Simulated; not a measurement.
The numbers below are computed, except where a source is named.
Excited configurations of the neptunium ion Np46+: one electron is placed in a higher orbital outside [Kr] 4d10. The ground configuration is [Kr] 4d10 4f1. Code: a radial shooting solver on a logarithmic mesh with Libxc functionals. Model: scalar-relativistic Kohn-Sham, PBE, spin-polarised, spherical densities, finite nucleus; open shells are filled with parallel spins first (spin-orbit coupling, left out, can overturn this in heavy ions); Fermi nuclear charge, rms radius 5.7436 fm. Excitation = E - E(ground); binding = E(ion) - E, where the ion is the core of charge +47; n* = 47/sqrt(2 binding) in atomic units. These energies are relativistic, and a one-electron ion of charge +47 with no core already has n* below n in this formula (scalar-relativistic equation, point nucleus: 5p 4.970, 5d 4.985, 6d 5.984, 6f 5.991, 7s 6.946, 7d 6.983).

outer orbital	excitation (eV)	binding (eV)	n*	<r> (bohr)
5p	609.12	1691.7	4.215	0.5549
5d	769.31	1531.5	4.430	0.5722
6d	1284.9	1015.8	5.439	0.8900
6f	1362.8	938.00	5.661	0.9000
7s	1474.9	825.86	6.033	1.168
7d	1576.5	724.28	6.442	1.269

The Delta-SCF ionisation energy is 2300.8 eV (NIST Atomic Spectra Database: 2310 eV, theoretical). Self-interaction in the functional shifts the binding energies and quantum defects, so they are the method's values and not measured ones. Open shells are spherical and high-spin; term and fine-structure splittings are not resolved. Spin-orbit splitting is averaged out at the scalar-relativistic level.

Time and hardware: 8 timed runs behind this needed 0.21 to 0.23 s of wall time each (median 0.22 s), on one thread (processor not recorded).
